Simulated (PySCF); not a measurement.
Lr⁸⁴⁺: ionisation energy

Lr⁸⁴⁺ [Ar] 3d1 [3d3/2^1, M_J = 3/2] → Lr⁸⁵⁺ [Ar], as a difference of total energies. Calculation: PySCF 2.14, in an uncontracted even-tempered set (14 s from 36 bohr⁻², ratio 2.8; 13 p from 47 bohr⁻², ratio 2.8; 8 d from 47 bohr⁻², ratio 2.8; 3 f from 140 bohr⁻², ratio 3); the two-component X2C-1e Hamiltonian. Correlated levels: [Ne] frozen; the 68 highest virtual spinors dropped. "Screened" scales the spin-orbit matrix elements by Boettger's factors to mimic the two-electron term; Breit and QED terms are absent.

```csv
method,ionisation energy (eV)
GHF (spin-free),11915.1
GMP2 (spin-free),11914.8
GHF (screened spin-orbit),12130.3
GMP2 (screened spin-orbit),12130.1
```

Breit and QED terms and the two-electron picture change are absent.

The spin-free rows lack the spin-orbit shift.

For comparison: 12120 ± 200 eV (theoretical estimate listed by NIST; NIST Atomic Spectra Database, ionization energies).
